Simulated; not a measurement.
`C[Si]C(C)C` → `C[SiH]` + `C=CC` at 298.15 K and 1 bar (β-hydride elimination).

Computed with an electronic-structure code on PBE0-D4/def2-TZVP structures; ΔE is electronic, products minus reactants. CCSD(T)/CBS is the MP2 limit (def2-TZVPP, def2-QZVPP) plus CCSD(T) − MP2 in def2-TZVPP, frozen cores. This one scheme is used for every species. Each species was taken in one conformer, which may not be the lowest.

```
     species  CCSD(T)/CBS energy (Eh)  H − E (kJ/mol)  S (J/(mol·K))
`C[Si]C(C)C`               -447.26089           361.5          362.4
    `C[SiH]`               -329.46712           122.3          261.2
      `C=CC`               -117.74610           222.5          264.5
```

H − E and S are ideal-gas, rigid-rotor, harmonic terms from PBE0-D4/def2-TZVP, for one conformer and one mirror image of each species. 1 Eh = 2625.50 kJ/mol, R = 8.31446 J/(mol·K).

Problem. By hand: ΔE, ΔH, ΔS and ΔG.

Solution. ΔE = (-329.46712) + (-117.74610) − (-447.26089) = 0.04767 Eh = 125.2 kJ/mol. Δ(H − E) = 122.3 + 222.5 − 361.5 = -16.7, so ΔH = 108.5 kJ/mol. ΔS = 261.2 + 264.5 − 362.4 = 163.3 J/(mol·K). ΔG = 108.5 − 298.15 × (163.3)/1000 = 59.8 kJ/mol.

Problem. By hand: the equilibrium constant, and the temperature at which ΔG would vanish if ΔH and ΔS stayed fixed.

Solution. log₁₀ K = −ΔG/(RT ln 10) = -10.5. ΔG = 0 at ΔH/ΔS = 664 K.

The number of gas molecules changes by +1, which sets the sign of ΔS. A doubt of 5 kJ/mol in ΔE shifts log₁₀ K by 0.9 here. Other conformers and mirror images would add mixing entropy, several J/(mol·K) or more a flexible species. These are equilibria of isolated gas molecules and say nothing of rates. Largest T1 diagnostic: 0.012 (customary marks: 0.02 for closed shells, 0.045 for open ones).

Wall-clock times of runs on species here (6 to 15 atoms): PBE0-D4/def2-TZVPP single point (3 runs), 0.9 to 4 s each on 2 to 4 threads; PBE0-D4/def2-TZVP relaxation (3 runs), 9 to 41 s each on 2 to 4 threads; MP2/def2-QZVPP single point (2 runs), 7.5 to 44 s each on 2 to 4 threads; CCSD(T)/def2-QZVPP single point, 3.9 min on 2 threads. The processor was Arm Neoverse V1 (where recorded). Some hosts were shared, and the program was a development build.
